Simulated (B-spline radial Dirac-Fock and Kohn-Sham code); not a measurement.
Mc: non-radiative channels of the 3p3/2 vacancy

System: the Mc atom, configuration [Rn] 5f14 6d10 7s2 7p3 (predicted ground configuration).

Calculated with a radial B-spline solver, using independent-particle rates on relativistic LDA orbitals of the hole state (multipoles up to L = 3, Coulomb Auger matrix elements, transition energies from Dirac-Fock). Kinetic energies are configuration averages from the vacuum level; the two-hole energies are estimated from single-hole states.

| transition | kinetic energy (eV) | width (meV) | share (%) |
| --- | --- | --- | --- |
| M3-M5N6 | 80.68 | 5510 | 31.0 |
| M3-M5N7 | 125.0 | 4930 | 27.7 |
| M3-M4O3 | 242.4 | 179 | 1.0 |
| M3-M5O1 | 360.1 | 445 | 2.5 |
| M3-M5O2 | 480.8 | 531 | 3.0 |
| M3-M5O3 | 741.2 | 361 | 2.0 |
| M3-M5O5 | 956.8 | 210 | 1.2 |
| M3-M5O6 | 1174.5 | 364 | 2.0 |
| M3-M5O7 | 1183.3 | 412 | 2.3 |
| M3-N1N7 | 3396.7 | 202 | 1.1 |
| M3-N3N3 | 3428.7 | 167 | 0.9 |
| M3-N3N4 | 3835.2 | 259 | 1.5 |
| M3-N3N5 | 3978.4 | 323 | 1.8 |
| M3-N3N6 | 4506.0 | 261 | 1.5 |
| M3-N3N7 | 4547.7 | 293 | 1.6 |
| M3-N6N7 | 5622.5 | 318 | 1.8 |

Coster-Kronig rates are the weakest part of this model and often come out 1.5 to 2.5 times too large. The listed channels hold 83 % of the non-radiative rate. Summed by principal shells, of 17.8 eV in all: MMN 58.7 %, MNN 16.0 %, MMO 15.6 %, MNO 5.7 %, MMP 2.4 %, MNP 0.7 %.
